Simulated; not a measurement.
A set of 12 reactions (ligand exchange), with CCSD(T)/CBS values in kJ/mol:

```json
{"reaction": "`N[SiH2]CF` + `OCO` → `N[SiH2]OCO` + `CF`", "ΔE": "-121.9"}
{"reaction": "`C[SiH2]OC(C)=O` + `[NH2][GeH3]` → `C[SiH2][NH][GeH3]` + `CC(=O)O`", "ΔE": "27.3"}
{"reaction": "`[CH3][SnH2][B](N)F` + `N=CO` → `[CH3][SnH2][O]C=N` + `NBF`", "ΔE": "-36.0"}
{"reaction": "`[CH3][SnH2][B](N)F` + `C[SiH2]O` → `C[SiH2]OB(N)F` + `[CH3][SnH3]`", "ΔE": "-132.0"}
{"reaction": "`C[SiH](N)BF` + `CC(=O)O` → `CC(=O)OBF` + `C[SiH2]N`", "ΔE": "-149.0"}
{"reaction": "`[SH][GeH3]` + `OB(O)O` → `OB(O)[O][GeH3]` + H₂S", "ΔE": "14.2"}
{"reaction": "`[F][AlH][SeH]` + PH₃ → `P[SeH]` + `[F][AlH2]`", "ΔE": "110.7"}
{"reaction": "`O[SiH2]O[SiH2][SiH3]` + `CN[SiH3]` → `CN([SiH3])[SiH2]O` + `O[SiH2][SiH3]`", "ΔE": "56.0"}
{"reaction": "`B[Si](F)(F)[SiH3]` + `O[Si](Cl)(Cl)Cl` → `[SiH3]O[Si](Cl)(Cl)Cl` + `B[SiH](F)F`", "ΔE": "-115.3"}
{"reaction": "`[CH3][Al]([F])[SiH2]F` + CH₃OH → `C[O][Al]([CH3])[F]` + `F[SiH3]`", "ΔE": "-148.7"}
{"reaction": "`O[SiH2][SiH](O)[SiH3]` + H₂S → `O[SiH]([SiH3])S` + `O[SiH3]`", "ΔE": "-75.9"}
{"reaction": "`N[Si](O)(O)F` + H₂Te → `N[Si](O)(O)[TeH]` + H–F", "ΔE": "95.8"}
```

Gas-phase electronic energies from the program, PBE0-D4/def2-TZVP geometries. CBS: MP2 limit from def2 TZ/QZ plus the TZ coupled-cluster correction, frozen cores. This one scheme is used for every species. DFT in def2-TZVPP. B3LYP here is the variant with VWN-RPA as its local correlation; programs differ in this. Elements past krypton have def2 core potentials. For Ge, Se, Sn, Te outer-core shells are correlated without core-valence functions, which leaves a few kJ/mol of doubt a bond. Scalar relativity is left out up to krypton. One conformer a species, not always the lowest.

(1) Give the mean, mean absolute and largest difference (level minus CCSD(T)/CBS, kJ/mol) for: PBE-D4, r2SCAN-D4, PBE0-D4, ωB97M-V, r2SCAN, PBE0, B3LYP, MP2/def2-TZVPP, SCS-MP2/def2-TZVPP, CCSD/def2-TZVPP, CCSD(T)/def2-TZVPP, MP2/def2-QZVPP, SCS-MP2/def2-QZVPP, MP2/CBS(def2). (Best estimate.)

The largest T1 diagnostic in the set is 0.015, for `CC(=O)OBF` (customary mark 0.02).

CCSD(T)/CBS is a level of theory with its own doubt, and the functionals carry their triple-zeta basis error, so these figures describe this set and don't rank the functionals.

Answers

(1) The program gave:
| level | mean | mean absolute | largest |
| --- | --- | --- | --- |
| PBE-D4 | 8.4 | 13.5 | 34.1 |
| r2SCAN-D4 | 2.4 | 3.7 | 13.1 |
| PBE0-D4 | 5.9 | 8.8 | 21.7 |
| ωB97M-V | 0.1 | 3.1 | 8.9 |
| r2SCAN | 2.7 | 4.1 | 13.8 |
| PBE0 | 7.0 | 8.3 | 23.1 |
| B3LYP | 2.3 | 4.8 | 18.6 |
| MP2/def2-TZVPP | -4.2 | 4.6 | -13.3 |
| SCS-MP2/def2-TZVPP | -4.6 | 6.4 | -14.2 |
| CCSD/def2-TZVPP | -0.2 | 4.6 | 15.4 |
| CCSD(T)/def2-TZVPP | -0.1 | 2.8 | 9.4 |
| MP2/def2-QZVPP | -4.4 | 4.5 | -12.1 |
| SCS-MP2/def2-QZVPP | -4.7 | 6.0 | -14.7 |
| MP2/CBS(def2) | -4.2 | 5.1 | -11.5 |

Wall times of runs on species here (2 to 14 atoms): PBE-D4/def2-TZVPP single point (45 runs), 0.2 to 7 s each on 2 to 4 threads, plus one NVIDIA H100 GPU for 4 of the runs; r2SCAN-D4/def2-TZVPP single point (45 runs), 0.45 to 13 s each on 2 to 4 threads, plus one NVIDIA H100 GPU for 4 of the runs; wB97M-V/def2-TZVPP single point (45 runs), 0.55 to 28 s each on 2 to 4 threads, plus one NVIDIA H100 GPU for 4 of the runs; CCSD(T)/def2-QZVPP single point (13 runs), 0.75 s to 9.2 min each on 2 to 4 threads, plus one NVIDIA H100 GPU for 3 of the runs; PBE0-D4/def2-TZVP relaxation (45 runs), 0.6 s to 2.3 min each on 2 to 4 threads, plus one NVIDIA H100 GPU for 4 of the runs; PBE0-D4/def2-TZVP vibrational analysis (32 runs), 1.2 s to 3.4 min each on 2 to 4 threads. They ran on various AMD EPYC, Arm Neoverse and Intel Xeon processors (where recorded). Some hosts and some GPUs were shared, and the program was a development build.
